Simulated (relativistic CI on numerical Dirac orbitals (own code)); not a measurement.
Method of calculation: Dirac-Coulomb-Breit CI, separate exchange-only KLI orbitals for each configuration, model QED (radiative potential, 1s self-energy scaled to tabulated hydrogen-like ionisation energies), unscaled Slater integrals (own radial code, finite nucleus).

The strongest absorption lines from the ground level of an ion, among the configurations computed and to levels below about 33700 eV (vacuum wavelength in nm, gf): 0.03800 (0.37), 0.04752 (0.54), 0.04755 (0.97), 0.04756 (1.8), 0.04822 (0.35), 0.05090 (0.57), 0.06388 (2.2), 0.15863 (1).

**Question.** Which ion is it?
A. Rg104+
B. Lr94+
C. Fr80+
D. Lr96+

**Answer.** D. Lr96+ has 7 electrons and the ground level 2s2 2p3 2P°_3/2; the strongest line goes to 2s2 2p2 3d 2D_5/2. The pattern of lines fixes the number of electrons, and along that sequence the line energies rise steadily with the charge (about as its square where n changes within one kind of shell, about linearly where n is kept but much faster in heavy ions where fine structure, which grows about as Z⁴, sets the gap, and irregularly where shells cross), which fixes Z. Configurations outside the model, such as inner-shell arrays, can give stronger lines. At this charge energies of transitions that change n are usually good to better than 1 %, and those within a shell (Δn = 0) to a few per cent.

LS names give the leading component of a level, which can be under half, so a name can repeat, a term be missing and a line seem to break the LS rules.

Timing: the run behind this took 0.67 s of wall time on one thread (processor not recorded).
